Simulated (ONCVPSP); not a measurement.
Building the ONCV potential for polonium (PBEsol, scalar-relativistic).

| Item | Value |
| --- | --- |
| Element | Po (Z = 84) |
| Generator | ONCVPSP 4.0.1 |
| Type | optimised norm-conserving Vanderbilt (ONCV) |
| Functional | PBEsol |
| Relativity | scalar-relativistic |
| Frozen core | [Xe] 4f14 |
| Valence charge | 16 |
| Reference configuration | 5d10 6s2 6p4 |
| Partial waves | 6s: rc 1.75 bohr, ncon 3, nbas 8, qcut 3.7 1/bohr, 1 projector; 6p: rc 1.50 bohr, ncon 4, nbas 8, qcut 4.8 1/bohr, local; 5d: rc 1.50 bohr, ncon 3, nbas 7, qcut 9.8 1/bohr, 2 projectors, debl 0.3 Ha |
| Local potential | the p channel |
| Core correction | none |

All-electron outer shells of the reference configuration (PBEsol, scalar-relativistic, ld1.x):

```json
{"shell": "5s", "level (eV)": "-171.91", "outermost node (bohr)": "0.43", "outermost maximum (bohr)": "0.76"}
{"shell": "5p", "level (eV)": "-106.14", "outermost node (bohr)": "0.47", "outermost maximum (bohr)": "0.83"}
{"shell": "5d", "level (eV)": "-33.20", "outermost node (bohr)": "0.50", "outermost maximum (bohr)": "0.99"}
{"shell": "6s", "level (eV)": "-16.97", "outermost node (bohr)": "0.96", "outermost maximum (bohr)": "1.79"}
{"shell": "6p", "level (eV)": "-5.65", "outermost node (bohr)": "1.11", "outermost maximum (bohr)": "2.30"}
```

(1) Does the generator finish with these settings?

Answers

(1) No. ONCVPSP 4.0.1 stopped with "ERROR pspot: first pseudo wave function has node, program will stop": the optimised pseudo-wave of the first projector has a node, so the radial equation cannot be inverted for a potential. It happened in the s channel.

Time and hardware: the ONCVPSP run behind this lasted 0.21 s of wall time on one thread (processor not recorded).
